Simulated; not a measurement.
A set of 12 reactions (hydrogenolysis), with CCSD(T)/CBS values in kJ/mol:

```json
{"reaction": "`O=C(O)c1ccco1` + H₂ → `O=Cc1ccco1` + H₂O", "ΔE": "-5.0"}
{"reaction": "`NBO[SiH2]F` + H₂ → `BO[SiH2]F` + NH₃", "ΔE": "108.8"}
{"reaction": "`[NH2][GaH][AlH2]` + H₂ → `[NH2][GaH2]` + `[AlH3]`", "ΔE": "6.2"}
{"reaction": "`[SiH3][NH][SnH2][SiH3]` + H₂ → `[SiH3][NH][SnH3]` + SiH₄", "ΔE": "12.4"}
{"reaction": "`CC1(F)[SiH2]S1` + H₂ → `FC1[SiH2]S1` + CH₄", "ΔE": "-47.5"}
{"reaction": "`CC[SiH2][SiH2]F` + H₂ → `CC[SiH2][SiH3]` + H–F", "ΔE": "97.4"}
{"reaction": "`F[SiH2][SiH2]S` + H₂ → `[SiH3][SiH2]S` + H–F", "ΔE": "97.5"}
{"reaction": "`[OH][Al]([SH])[Cl]` + H₂ → `[OH][AlH][SH]` + HCl", "ΔE": "144.9"}
{"reaction": "`CC(C)CC(=O)O` + H₂ → `CC(=O)O` + `CCC`", "ΔE": "-52.5"}
{"reaction": "`C#C[SiH2]CN` + H₂ → `C#C[SiH3]` + CH₃NH₂", "ΔE": "-26.7"}
{"reaction": "`CCS[SiH2]Cl` + H₂ → `CCS[SiH3]` + HCl", "ΔE": "83.7"}
{"reaction": "`C/C(F)=C/N` + H₂ → `C/C=C/N` + H–F", "ΔE": "-87.9"}
```

Computed with an electronic-structure code on PBE0-D4/def2-TZVP structures; ΔE is electronic, products minus reactants. CCSD(T)/CBS is the MP2 limit (def2-TZVPP, def2-QZVPP) plus CCSD(T) − MP2 in def2-TZVPP, frozen cores. This one scheme is used for every species. Double bonds are as drawn, so ΔE can hold a change between cis and trans. Functionals use def2-TZVPP. B3LYP here is the variant with VWN-RPA as its local correlation; programs differ in this. def2 core potentials past Kr. For Ga, Sn outer-core shells are correlated without core-valence functions, which leaves a few kJ/mol of doubt a bond. Scalar relativity is left out up to krypton. One conformer a species, not always the lowest.

Question: Give the mean, mean absolute and largest difference (level minus CCSD(T)/CBS, kJ/mol) for: PBE0-D4, ωB97X-V, PBE, r2SCAN, PBE0, B3LYP, HF/def2-TZVPP, SCS-MP2/def2-TZVPP, CCSD/def2-TZVPP, HF/def2-QZVPP, MP2/def2-QZVPP, SCS-MP2/def2-QZVPP, HF/CBS(def2), CCSD/CBS(def2). (Estimate.)

Answer: The calculation gave: 
| level | mean | mean absolute | largest |
| --- | --- | --- | --- |
| PBE0-D4 | 0.3 | 4.8 | 11.4 |
| ωB97X-V | 0.3 | 5.6 | 15.1 |
| PBE | -1.0 | 7.4 | 15.9 |
| r2SCAN | 4.5 | 6.7 | 18.4 |
| PBE0 | -3.9 | 7.0 | -16.1 |
| B3LYP | -6.2 | 10.1 | -24.7 |
| HF/def2-TZVPP | -15.8 | 17.1 | -38.3 |
| SCS-MP2/def2-TZVPP | -2.0 | 3.7 | -11.9 |
| CCSD/def2-TZVPP | -6.0 | 6.0 | -13.9 |
| HF/def2-QZVPP | -15.7 | 17.8 | -38.4 |
| MP2/def2-QZVPP | 3.5 | 4.8 | 8.0 |
| SCS-MP2/def2-QZVPP | -0.9 | 3.2 | -8.2 |
| HF/CBS(def2) | -15.7 | 17.9 | -38.4 |
| CCSD/CBS(def2) | -3.7 | 3.7 | -6.3 |

The largest T1 diagnostic in the set is 0.016, for `O=C(O)c1ccco1` (customary mark 0.02).

CCSD(T)/CBS is a level of theory with its own doubt, and the functionals carry their triple-zeta basis error, so these figures describe this set and don't rank the functionals.

Wall times of runs on species here (2 to 17 atoms): PBE0-D4/def2-TZVPP single point (34 runs), 0.05 to 8.5 s each on 2 to 4 threads, plus one NVIDIA H100 GPU for 2 of the runs; wB97X-V/def2-TZVPP single point (34 runs), 0.15 to 16 s each on 2 to 4 threads, plus one NVIDIA H100 GPU for 2 of the runs; PBE0-D4/def2-TZVP relaxation (34 runs), 0.15 s to 4.9 min each on 2 to 4 threads, plus one NVIDIA H100 GPU for 2 of the runs; PBE0-D4/def2-TZVP vibrational analysis (26 runs), 0.15 s to 6.6 min each on 2 to 4 threads, plus one NVIDIA H100 GPU for one of the runs. They ran on various AMD EPYC, Arm Neoverse and Intel Xeon processors (where recorded). Some hosts and some GPUs were shared, so the times are rough. The program was a development build.
